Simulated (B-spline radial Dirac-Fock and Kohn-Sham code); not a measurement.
Electron momentum distribution of Es⁴⁰⁺: Compton profiles

System: the Es⁴⁰⁺ ion in the configuration [Kr] 4d10 4f13.

Input file task.json (cfg lists n, l and occupation; rrms is the nuclear radius in fm):

```json
{"items": [{
  "Z": 99,
  "q": 40,
  "cfg": [[1, 0, 2], [2, 0, 2], [2, 1, 6], [3, 0, 2], [3, 1, 6], [3, 2, 10], [4, 0, 2], [4, 1, 6], [4, 2, 10], [4, 3, 13]],
  "A": 252,
  "rrms": 5.8505,
  "do": ["scatter"],
  "s": [0.0, 0.04, 0.05, 0.07, 0.08, 0.11, 0.13, 0.17, 0.21, 0.26, 0.32, 0.41, 0.51, 0.63, 0.79, 0.99, 1.24, 1.55, 1.94, 2.42, 3.03, 3.79, 4.73],
  "pz": [0, 0.1, 0.14, 0.2, 0.29, 0.41, 0.59, 0.84, 1.2, 1.7, 2.4, 3.5, 5.0, 7.1, 10.0, 14.0, 21.0, 29.0, 42.0, 60.0, 85.0],
  "hv_scatter": [1000, 5000, 8047.8, 10000, 50000, 100000, 500000, 1000000]
}]}
```

Command: `python xray_run.py task.json out`

Method: the impulse approximation on Dirac-Fock densities. Computed with an atomic code on a B-spline grid. pz is in atomic units of momentum; subshell profiles are per electron, for a selection of subshells; open shells are spread over both j values by their weights.

```
  pz   J total   J 2p3/2   J 3s1/2   J 3d5/2   J 4f7/2
   0     2.285    0.0140    0.0521    0.0229    0.0393
0.84     2.276    0.0140    0.0516    0.0229    0.0393
 1.2     2.267    0.0140    0.0511    0.0229    0.0393
 1.7     2.249    0.0140    0.0501    0.0229    0.0393
 2.4     2.211    0.0140    0.0482    0.0229    0.0393
 3.5     2.121    0.0140    0.0443    0.0229    0.0393
   5     1.937    0.0140    0.0374    0.0229    0.0388
 7.1     1.588    0.0139    0.0270    0.0227    0.0359
  10     1.100    0.0137    0.0148    0.0217    0.0265
  14    0.6551    0.0132   0.00611    0.0186    0.0128
  21    0.3079    0.0113   0.00400    0.0106   0.00255
  29    0.1521   0.00826   0.00308   0.00421  0.000389
  42   0.06071   0.00403  0.000770  0.000785  2.47e-05
  60   0.02313   0.00127  0.000135  8.81e-05  1.07e-06
  85  0.008973  0.000267  0.000116  6.94e-06    < 1e-6
```

J(0) = 2.285. The 4d5/2 subshell gives the largest part, 14 %.

Mean momentum ⟨p⟩ by subshell (a.u.): 1s1/2 129, 2s1/2 45.8, 2p1/2 59.1, 2p3/2 45.1, 3s1/2 22.4, 3p1/2 26.6, 3p3/2 22.5, 3d3/2 27.0, 3d5/2 25.8, 4s1/2 12.3, 4p1/2 13.8, 4p3/2 12.3, 4d3/2 13.9, 4d5/2 13.4, 4f5/2 14.9, 4f7/2 14.7.
